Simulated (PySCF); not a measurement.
Butyl vinyl ether, C6H12O.
Bonds: C1–C2 (double), C2–O3, O3–C4, C4–C5, C5–C6, C6–C7. Hydrogens: H8, H9 on C1; H10 on C2; H11, H12 on C4; H13, H14 on C5; H15, H16 on C6; H17, H18, H19 on C7.

The same species was optimised twice, with GFN2-xTB and with PBE0-D3(BJ)/def2-SVP (PySCF), and the same property calculations (PySCF, gas phase) were run on both structures.

```
     coordinate  GFN2-xTB  PBE0-D3(BJ)/def2-SVP  change
      C1=C2 (Å)     1.324                 1.338  +0.014
      C4–C5 (Å)     1.524                 1.511  -0.013
      C2–O3 (Å)     1.351                 1.340  -0.011
      O3–C4 (Å)     1.414                 1.407  -0.007
      C5–C6 (Å)     1.526                 1.522  -0.004
      C6–C7 (Å)     1.523                 1.520  -0.003
   C5–C6–C7 (°)     111.7                 113.2    +1.5
   C4–C5–C6 (°)     111.8                 112.8    +1.0
   C1–C2–O3 (°)     128.9                 128.1    -0.8
   O3–C4–C5 (°)     108.1                 108.8    +0.7
   C2–O3–C4 (°)     117.7                 117.7     0.0
C1–C2–O3–C4 (°)         0                     0       0
C2–O3–C4–C5 (°)       180                   180       0
O3–C4–C5–C6 (°)       180                   180       0
C4–C5–C6–C7 (°)       180                  -179      +1
```

Rotational constants: A = 10715, B = 927.1, C = 871.8 MHz (GFN2-xTB) against A = 10596, B = 930.7, C = 874.3 MHz (PBE0-D3(BJ)/def2-SVP). Point groups within 0.08 Å: Cs and Cs. Atoms that the bonding makes alike are paired by their places after alignment.

On the GFN2-xTB structure: HOMO (eV) -6.68 [PBE0/pcSseg-1]; LUMO (eV) 1.09 [PBE0/pcSseg-1]; dipole (D) 1.10 [PBE0/pcSseg-1]; GIAO shielding of C1 (ppm) 100.3 [PBE0/pcSseg-1]; GIAO shielding of C2 (ppm) 26.7 [PBE0/pcSseg-1]; GIAO shielding of O3 (ppm) 191.7 [PBE0/pcSseg-1]; GIAO shielding of C4 (ppm) 116.7 [PBE0/pcSseg-1]; GIAO shielding of C5 (ppm) 150.5 [PBE0/pcSseg-1]; GIAO shielding of C6 (ppm) 164.2 [PBE0/pcSseg-1]; GIAO shielding of C7 (ppm) 170.0 [PBE0/pcSseg-1].

Q: What do these properties become on the PBE0-D3(BJ)/def2-SVP structure?

A: 
| property | level | on GFN2-xTB | on PBE0-D3(BJ)/def2-SVP | change |
| --- | --- | --- | --- | --- |
| HOMO (eV) | PBE0/pcSseg-1 | -6.68 | -6.63 | +0.05 |
| LUMO (eV) | PBE0/pcSseg-1 | 1.09 | 1.03 | -0.06 |
| dipole (D) | PBE0/pcSseg-1 | 1.10 | 1.09 | -0.01 |
| energy, GFN2-xTB geometry as zero (kcal/mol) | PBE0/pcSseg-1 | 0.0 | -0.4 | -0.4 |
| GIAO shielding of C1 (ppm) | PBE0/pcSseg-1 | 100.3 | 97.4 | -2.9 |
| GIAO shielding of C2 (ppm) | PBE0/pcSseg-1 | 26.7 | 25.3 | -1.4 |
| GIAO shielding of O3 (ppm) | PBE0/pcSseg-1 | 191.7 | 190.0 | -1.7 |
| GIAO shielding of C4 (ppm) | PBE0/pcSseg-1 | 116.7 | 116.6 | -0.1 |
| GIAO shielding of C5 (ppm) | PBE0/pcSseg-1 | 150.5 | 150.2 | -0.3 |
| GIAO shielding of C6 (ppm) | PBE0/pcSseg-1 | 164.2 | 163.0 | -1.2 |
| GIAO shielding of C7 (ppm) | PBE0/pcSseg-1 | 170.0 | 168.1 | -1.9 |

The heavy atoms differ by 0.016 Å rms after alignment. Among bonds between heavy atoms C1=C2 and C4–C5 change most and about equally (-0.013 to +0.014 Å). Changes are differences of the printed values. Neither structure is proved a minimum here.

Shape of the structure used: `[CH2:1]=[CH:2][O:3][CH2:4][CH2:5][CH2:6][CH3:7]`: C1–C2–O3–C4 0°, C2–O3–C4–C5 180°, O3–C4–C5–C6 180°, C4–C5–C6–C7 -179°.

Wall time of the runs with 19 atoms in the input: PBE0/pcSseg-1 NMR shielding (2 runs), 21 to 23 s each; PBE0-D3(BJ)/def2-SVP geometry optimisation, 63 s. They ran on one thread (processor not recorded). This isn't a like-for-like benchmark.
